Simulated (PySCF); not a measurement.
# A survey of $^{19}$F NMR shifts

[PySCF: geometry from GFN2-xTB; shielding tensors at PBE0/pcSseg-1 (GIAO); no relativistic terms; a single conformation; no solvent model; averaged over atoms made equivalent by symmetry, fast rotation or ring inversion]

Shieldings were converted by a linear fit to measured shifts: $^{19}$F: δ = 146.13 − 0.903σ +14.6 on sp3 carbon (rms 6.0 ppm, 223 shifts, 7.0 ppm with the 5 outliers that the fit left out vs CFCl3, solution or neat liquid). A few per cent of atoms miss by over 2 rms, more outside the fitted compound classes.

Q: Give the $^{19}$F shifts of `FC1=C(C(F)(F)F)COC1`, `FC(F)(F)C1(F)CO[SiH2]OC1`, `Fc1ccc(F)cc1`, `C/C=C(/C(=O)F)C(F)(F)F`, `C[C@@H]1C(=O)NC[C@H]1F`, `FC1=COC[C@@H]1C(F)(F)F`.

A: 
| compound | environment | δ (ppm) |
| --- | --- | --- |
| [F:1][C:2]1=[C:3]([C:4]([F:5])([F:6])[F:7])[CH2:8][O:9][CH2:10]1 | F5/6/7: fluorine of a CF3 group (×3) | -64.7 |
| [F:1][C:2]1=[C:3]([C:4]([F:5])([F:6])[F:7])[CH2:8][O:9][CH2:10]1 | F1: vinylic fluorine | -124.1 |
| [F:1][C:2]([F:3])([F:4])[C:5]1([F:6])[CH2:7][O:8][SiH2:9][O:10][CH2:11]1 | F1/3/4: fluorine of a CF3 group (×3) | -79.1 |
| [F:1][C:2]([F:3])([F:4])[C:5]1([F:6])[CH2:7][O:8][SiH2:9][O:10][CH2:11]1 | F6: fluorine on an sp3 carbon | -183.8 |
| Fc1ccc(F)cc1 | aryl fluorine (×2) | -118.8 |
| [CH3:1]/[CH:2]=[C:3](/[C:4](=[O:5])[F:6])[C:7]([F:8])([F:9])[F:10] | F6: fluorine bonded to C | 7.8 |
| [CH3:1]/[CH:2]=[C:3](/[C:4](=[O:5])[F:6])[C:7]([F:8])([F:9])[F:10] | F8/9/10: fluorine of a CF3 group (×3) | -60.3 |
| C[C@@H]1C(=O)NC[C@H]1F | fluorine on an sp3 carbon | -162.6 |
| [F:1][C:2]1=[CH:3][O:4][CH2:5][C@@H:6]1[C:7]([F:8])([F:9])[F:10] | F8/9/10: fluorine of a CF3 group (×3) | -72.8 |
| [F:1][C:2]1=[CH:3][O:4][CH2:5][C@@H:6]1[C:7]([F:8])([F:9])[F:10] | F1: vinylic fluorine | -181.6 |

Timing: 6 timed runs behind this (PBE0/pcSseg-1 NMR shielding; inputs of 12 to 17 atoms) needed 17 to 68 s of wall time each (median 32 s), on one thread of Arm Neoverse V2 (where recorded). Some hosts were shared, so the times are rough.
